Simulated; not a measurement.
`CB(N)[SiH3]` + NH₃ → `CB(N)N` + SiH₄  (cleavage of the B–Si bond)

Computed with an electronic-structure code on PBE0-D4/def2-TZVP structures; ΔE is electronic, products minus reactants. CCSD(T)/CBS is the MP2 limit (def2-TZVPP, def2-QZVPP) plus CCSD(T) − MP2 in def2-TZVPP, frozen cores. This one scheme is used for every species. Functionals use def2-TZVPP. HSE06 is defined as in plane-wave codes. Each species was taken in one conformer, which may not be the lowest.

```
             level  ΔE (kJ/mol)
        r2SCAN0-D4       -104.6
          HSE06-D4        -95.7
      CAM-B3LYP-D4       -110.3
               PBE        -91.6
              BLYP       -101.9
           r2SCAN0       -105.4
     CCSD/def2-SVP       -112.5
SCS-MP2/def2-TZVPP       -108.2
```

Q: What does CCSD(T)/CBS give? (An estimate is asked.)

A: the program gave: -100.7 kJ/mol. The listed levels differ from it by -3.9, 5.0, -9.6, 9.1, -1.2, -4.7, -11.8, -7.5 kJ/mol.

Largest T1 diagnostic among the species: 0.013.

The D4 term adds +3.4 kJ/mol with B3LYP and +2.0 kJ/mol with PBE0; it sums over pairs of atoms, weighted by their polarisabilities, and B3LYP, whose exchange is more repulsive, gets the larger term. From PBE to PBE0 (25 % exact exchange), in def2-TZVPP and without D4, ΔE moves by −6.2 kJ/mol.

B3LYP here is the variant with VWN-RPA as its local correlation; programs differ in this.

CCSD(T)/CBS has its own doubt, a few kJ/mol and more with outer-core shells, so smaller differences from it don't rank the levels.

Wall-clock times of runs on species here (4 to 12 atoms): PBE0-D4/def2-TZVPP single point (4 runs), 0.45 to 5 s each; CCSD(T)/def2-SVP single point (4 runs), 0.15 to 6.5 s each; CCSD(T)/def2-QZVPP single point (2 runs), 10 to 12 s each; PBE0-D4/def2-TZVP vibrational analysis (4 runs), 7.5 s to 3.9 min each. They ran on 2 threads of AMD EPYC 7R13 or Arm Neoverse V1 (where recorded). Some hosts were shared with other jobs. The program was a development build.
